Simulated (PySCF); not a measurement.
Species: CoCp(C2H4)2, C9H13Co (singlet state).
SMILES: `[CH2]1=[CH2]->[Co+]<-123456(<-[CH2]=[CH2]->2)<-[cH]1[cH]->3[cH]->4[cH-]->5[cH]->61`

The closed-shell ground state was solved at several levels (PySCF, density fitting, gas phase, non-relativistic). Isolated species at its PBE0-D3(BJ)/def2-SVP geometry, gas phase.

```tsv
level	basis functions	HOMO (eV)	LUMO (eV)	gap (eV)	dipole (D)
PBE0/pcSseg-1 (pcSseg-2 on Co)	291	-5.80	-0.55	5.25	0.53
PBE/pcSseg-1 (pcSseg-2 on Co)	291	-4.56	-2.05	2.51	0.72
B3LYP/pcSseg-1 (pcSseg-2 on Co)	291	-5.58	-0.87	4.71	0.55
B3LYP/def2-SVPD	318	-5.63	-1.00	4.63	0.61
```

Q: What might PBE/pcJ-1 (pcSseg-1 on Co) (418 basis functions) give for the same quantities?

A: HOMO -4.52 eV, LUMO -2.04 eV, gap 2.48 eV, dipole 0.70 D.

Q: Over all these levels, which gives the widest orbital gap and which the narrowest?

A: PBE0/pcSseg-1 (pcSseg-2 on Co) (global hybrid, 25 % exact exchange) has the widest, 5.25 eV, and PBE/pcJ-1 (pcSseg-1 on Co) (GGA) the narrowest, 2.48 eV. Functional and basis both differ between the two, so the spread mixes both effects.

Q: In the pcSseg-1 (pcSseg-2 on Co) basis, how does the gap go with the fixed share of exact exchange?

A: PBE (0 %) 2.51 eV; B3LYP (20 %) 4.71 eV; PBE0 (25 %) 5.25 eV. Each rise in the share widens the gap here.

Q: How far do the dipole and the HOMO energy spread over the levels?

A: The dipole runs from 0.53 to 0.72 D (mean 0.62 D) and the HOMO from -5.80 to -4.52 eV.

Wall-clock times with 23 atoms in the input: PBE/pcJ-1 Co:pcSseg-1 indirect spin-spin coupling, 1.8 min; B3LYP/pcSseg-1 Co:pcSseg-2 NMR shielding, 1.9 min; PBE0/pcSseg-1 Co:pcSseg-2 NMR shielding, 1.9 min; TDDFT B3LYP/def2-SVPD, 2.1 min; PBE/pcSseg-1 Co:pcSseg-2 NMR shielding, 3.7 min. They ran on 2 threads of Intel Xeon Platinum 8488C. This isn't a like-for-like benchmark. The hosts were shared, so the times are rough.
